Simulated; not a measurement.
Results of a calculation; reference values are marked as such.
Kinetic energies: the exact non-interacting value of the Kohn-Sham orbitals and orbital-free approximations, as 100 (|E| - |E exact|)/|E exact|, negative where the magnitude is too small. Species: Lu56+ [Ne] 3s2 3p3; No2+ [Rn] 5f14; Mg [Ne] 3s2; As [Ar] 3d10 4s2 4p3; Mc [Rn] 5f14 6d10 7s2 7p3. Level of theory: non-relativistic Kohn-Sham, r2SCAN, spin-polarised, spherical densities, point nucleus; meta-GGA in the generalised Kohn-Sham scheme (a radial shooting solver on a logarithmic mesh with Libxc functionals). Every spin shell is full or empty, so the densities are truly spherical. Functionals are evaluated on that one density, not self-consistently.

| functional | Lu56+ | No2+ | Mg | As | Mc |
|---|---|---|---|---|---|
| exact (hartree) | 10527.5 | 32788.6 | 199.691 | 2234.47 | 43583.2 |
| Thomas-Fermi | -6.62 | -4.25 | -7.88 | -6.07 | -4.10 |
| von Weizsacker | -50.00 | -67.38 | -33.70 | -52.22 | -68.67 |
| TF + vW | +43.39 | +28.37 | +58.42 | +41.71 | +27.23 |
| TF + vW/9 | -1.06 | -0.63 | -0.51 | -0.76 | -0.62 |
| LC94 | -0.34 | +0.05 | +0.12 | 0.00 | +0.04 |
| APBEK | -0.26 | +0.06 | +0.26 | +0.08 | +0.05 |
| revAPBEK | -0.01 | +0.18 | +0.68 | +0.31 | +0.16 |
| Thakkar | -0.78 | -0.83 | +0.01 | -0.48 | -0.87 |
| Pearson | -1.63 | -0.75 | -1.96 | -1.14 | -0.73 |
| LKT | +23.74 | +14.54 | +34.19 | +22.56 | +13.90 |
| PG1 | +18.90 | +11.31 | +27.95 | +17.85 | +10.80 |
| DePristo-Kress | -0.43 | -0.19 | -0.08 | -0.10 | -0.20 |
| Ernzerhof | -0.57 | -0.44 | +0.25 | -0.40 | -0.45 |

Cost: 5 timed runs behind this took 0.17 to 0.5 s of wall time each (median 0.31 s), on one thread (processor not recorded).
